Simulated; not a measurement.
Born–Oppenheimer molecular dynamics of C$_{2}$H$_{5}$NOSi (10 atoms, charge 0, multiplicity 1). It starts at the highest image of a converged band. Of that band: Neighbouring images differ by up to 1.7 eV, so the band resolves the path poorly. A vibrational analysis at the climbing image gives one clearly imaginary mode, 1029i cm⁻¹: a first-order saddle point.

The calculation used an electronic-structure code, UKS PBE/STO-3G.

```yaml
ensemble: NVE (velocity Verlet)
time_step: 0.5 fs
steps_asked: 121
starting_velocities_drawn_for: 300 K
seed: 11180
```

Frames 0.5 fs apart, positions in Å.

Velocities at 15.0 fs (Å/ps):

```
C 4.86 -2.81 -3.42
N 2.17 -2.54 0.56
C -8.31 3.46 2.19
O 0.38 -0.41 -0.27
Si -0.01 0.12 0.93
H -6.39 -8.34 6.47
H -2.65 -6.96 -6.14
H 13.56 41.80 2.51
H -7.58 7.07 -11.06
H 8.15 -2.67 -6.61
```

```xyz
10
Properties=species:S:1:pos:R:3 time_fs=15.0 energy_less_start_eV=0.088 T=215
C -0.976 0.482 0.761
N -0.900 -0.859 0.897
C 0.028 -1.640 0.237
O 0.836 -0.521 -0.895
Si 0.301 1.147 -0.438
H -1.715 1.003 1.402
H -0.507 -2.333 -0.468
H 1.459 -0.882 -0.122
H 1.433 1.796 0.161
H -0.139 1.913 -1.614
10
Properties=species:S:1:pos:R:3 time_fs=15.5 energy_less_start_eV=0.078 T=225
C -0.974 0.481 0.759
N -0.899 -0.860 0.897
C 0.024 -1.638 0.238
O 0.837 -0.521 -0.895
Si 0.301 1.147 -0.438
H -1.718 0.999 1.405
H -0.508 -2.336 -0.471
H 1.466 -0.861 -0.121
H 1.430 1.800 0.156
H -0.135 1.911 -1.617
10
Properties=species:S:1:pos:R:3 time_fs=16.0 energy_less_start_eV=0.068 T=235
C -0.971 0.479 0.758
N -0.898 -0.862 0.898
C 0.020 -1.636 0.239
O 0.837 -0.521 -0.895
Si 0.301 1.147 -0.437
H -1.720 0.996 1.407
H -0.508 -2.341 -0.473
H 1.475 -0.839 -0.120
H 1.429 1.804 0.151
H -0.130 1.909 -1.621
10
Properties=species:S:1:pos:R:3 time_fs=16.5 energy_less_start_eV=0.058 T=244
C -0.969 0.477 0.756
N -0.897 -0.863 0.898
C 0.015 -1.634 0.240
O 0.837 -0.521 -0.895
Si 0.301 1.147 -0.437
H -1.720 0.992 1.409
H -0.508 -2.345 -0.475
H 1.485 -0.816 -0.120
H 1.429 1.810 0.147
H -0.125 1.906 -1.623
10
Properties=species:S:1:pos:R:3 time_fs=17.0 energy_less_start_eV=0.047 T=255
C -0.967 0.476 0.755
N -0.896 -0.864 0.898
C 0.011 -1.632 0.241
O 0.837 -0.521 -0.895
Si 0.300 1.147 -0.436
H -1.720 0.989 1.409
H -0.507 -2.349 -0.476
H 1.496 -0.793 -0.121
H 1.430 1.815 0.144
H -0.121 1.903 -1.626
10
Properties=species:S:1:pos:R:3 time_fs=17.5 energy_less_start_eV=0.035 T=266
C -0.965 0.474 0.753
N -0.895 -0.865 0.898
C 0.006 -1.630 0.242
O 0.838 -0.521 -0.895
Si 0.300 1.147 -0.436
H -1.717 0.985 1.408
H -0.505 -2.353 -0.477
H 1.508 -0.770 -0.123
H 1.433 1.821 0.141
H -0.116 1.899 -1.628
10
Properties=species:S:1:pos:R:3 time_fs=18.0 energy_less_start_eV=0.023 T=279
C -0.963 0.473 0.752
N -0.894 -0.866 0.898
C 0.001 -1.628 0.242
O 0.838 -0.522 -0.896
Si 0.299 1.146 -0.435
H -1.714 0.982 1.406
H -0.501 -2.357 -0.476
H 1.521 -0.747 -0.126
H 1.438 1.828 0.138
H -0.111 1.894 -1.630
10
Properties=species:S:1:pos:R:3 time_fs=18.5 energy_less_start_eV=0.010 T=291
C -0.961 0.472 0.752
N -0.894 -0.867 0.899
C -0.004 -1.626 0.243
O 0.838 -0.522 -0.895
Si 0.299 1.146 -0.435
H -1.708 0.979 1.403
H -0.497 -2.360 -0.474
H 1.535 -0.723 -0.131
H 1.443 1.834 0.136
H -0.106 1.889 -1.631
10
Properties=species:S:1:pos:R:3 time_fs=19.0 energy_less_start_eV=-0.002 T=302
C -0.960 0.470 0.751
N -0.893 -0.868 0.899
C -0.009 -1.624 0.243
O 0.839 -0.522 -0.895
Si 0.298 1.146 -0.434
H -1.702 0.977 1.399
H -0.492 -2.363 -0.471
H 1.549 -0.699 -0.137
H 1.449 1.841 0.134
H -0.101 1.884 -1.633
10
Properties=species:S:1:pos:R:3 time_fs=19.5 energy_less_start_eV=-0.010 T=310
C -0.958 0.469 0.750
N -0.892 -0.869 0.899
C -0.013 -1.622 0.243
O 0.840 -0.522 -0.895
Si 0.298 1.145 -0.434
H -1.695 0.975 1.395
H -0.487 -2.365 -0.467
H 1.563 -0.675 -0.146
H 1.456 1.847 0.133
H -0.097 1.878 -1.635
10
Properties=species:S:1:pos:R:3 time_fs=20.0 energy_less_start_eV=-0.016 T=316
C -0.957 0.468 0.750
N -0.892 -0.870 0.899
C -0.018 -1.620 0.243
O 0.841 -0.522 -0.895
Si 0.297 1.145 -0.433
H -1.687 0.974 1.390
H -0.480 -2.367 -0.462
H 1.578 -0.651 -0.157
H 1.462 1.852 0.131
H -0.092 1.872 -1.637
10
Properties=species:S:1:pos:R:3 time_fs=20.5 energy_less_start_eV=-0.019 T=318
C -0.955 0.467 0.750
N -0.892 -0.871 0.899
C -0.022 -1.619 0.242
O 0.841 -0.522 -0.894
Si 0.296 1.145 -0.433
H -1.679 0.975 1.386
H -0.473 -2.370 -0.457
H 1.593 -0.628 -0.170
H 1.468 1.857 0.129
H -0.088 1.866 -1.639
```

Of the whole run (60 fs, mean temperature of the second half 295 K): The conserved energy stayed within 0.08 meV per atom of its start (net change 0.042 meV per atom), so the integration is sound. A run of 0.06 ps of so small a system gives no equilibrium averages. The orbitals stay closed-shell, which can raise the energy where a bond breaks towards radicals; this wasn't checked here. Limits of this set-up: minimal basis.

The run took 9.8 min on 1 thread of Intel(R) Xeon(R) Platinum 8175M CPU @ 2.50GHz (Skylake/Cascade Lake), on a shared host, peak memory 0.14 GiB.
